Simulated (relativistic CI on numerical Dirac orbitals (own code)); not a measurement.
# Slater and spin-orbit integrals, Db101+

Method of calculation: Dirac-Coulomb-Breit CI, KLI orbitals optimised for each configuration, QED by a radiative potential, unscaled Slater integrals (own radial code, finite nucleus).

Slater integrals F^k, G^k are unscaled and averaged over j, outside the closed core 1s2; ζ comes from projecting the Hamiltonian with its Breit term on Σ l·s of the shell.

- 2s 2p: G^1(2s,2p) = 2.4286e+06, ζ(2p) = 4.3682e+07 cm⁻¹; <r>(2s) = 0.04399, <r^2>(2s) = 0.002362, <r>(2p) = 0.04202, <r^2>(2p) = 0.002208 (bohr units).
- 2p2: F^2(2p,2p) = 2.1366e+06, ζ(2p) = 4.3673e+07 cm⁻¹; <r>(2p) = 0.04204, <r^2>(2p) = 0.002211 (bohr units).
- 2p 3s: ζ(2p) = 4.402e+07, G^1(2p,3s) = 260310 cm⁻¹; <r>(2p) = 0.04195, <r^2>(2p) = 0.002201, <r>(3s) = 0.1069, <r^2>(3s) = 0.01323 (bohr units).

Averages of the first 10 configurations, taken without configuration mixing, which lowers the lowest level and can move excited configurations by several eV; other configurations of the list can lie among them:

| Configuration | Parity | States | Average energy above the lowest level (eV) |
| --- | --- | --- | --- |
| 2s2 | even | 1 | 14.7 |
| 2s 2p | odd | 12 | 5761.8 |
| 2p2 | even | 15 | 11613.3 |
| 2p 3s | odd | 12 | 32141.3 |
| 2p 3p | even | 36 | 33854.9 |
| 2s 3s | even | 4 | 26329.0 |
| 2s 3p | odd | 12 | 28055.9 |
| 2s 3d | even | 20 | 29228.6 |
| 2s 4s | even | 4 | 35108.2 |
| 2s 4p | odd | 12 | 35819.4 |

Timing: the calculation behind this took 0.93 s of wall time on one thread (processor not recorded).
